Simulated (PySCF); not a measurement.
A species of formula C4H6Se has this rotational fingerprint, computed with PBE0-D3(BJ)/def2-SVP geometry optimisation, gas phase (PySCF 2.14.0):

- Rotational constants: A = 6296, B = 3059, C = 2114 MHz
- Dipole components: |μa| = 1.63 D, |μb| = 0.00 D, |μc| = 0.00 D
- Inertial defect: -6.39 u·Å²
- κ: -0.55

Task: Which structure is it? (One computed conformer of each.)
A. `C1=CC[Se]C1`
B. `[CH2:1]=[C:2]([CH3:3])[CH:4]=[Se:5]` with C1–C2–C4–Se5 180°
C. `[CH:1]#[C:2][CH2:3][Se:4][CH3:5]` with C2–C3–Se4–C5 -59°

Result: A. It is C1=CC[Se]C1, an asymmetric top, point group C2v. The candidates at the same level (rigid rotor, commonest isotopes):

```csv
SMILES,A (MHz),B (MHz),C (MHz),μa (D),μb (D),μc (D),Δ (u·Å²),point group,rotor
C#CC[Se]C,6318,1944,1636,0.45,0.70,0.76,-31.13,C1,asymmetric top
C1=CC[Se]C1,6296,3059,2114,1.63,0.00,0.00,-6.39,C2v,asymmetric top
C=C(C)C=[Se],8640,1610,1369,2.56,0.30,0.00,-3.12,Cs,near-prolate asymmetric top
```

`C#CC[Se]C` has B 36 % too low; `C=C(C)C=[Se]` has B 47 % too low. In the right answer the symmetry axis of this C2v structure is a, so μb and μc vanish by symmetry. No structure here is proved a minimum.

Time and hardware: 3 timed runs behind this (PBE0-D3(BJ)/def2-SVP geometry optimisation; inputs of 11 atoms) needed 26 to 34 s of wall time each, on one thread of AMD EPYC 7B13 or Arm Neoverse N1 (where recorded). Some hosts were shared with other jobs, which can slow a run.
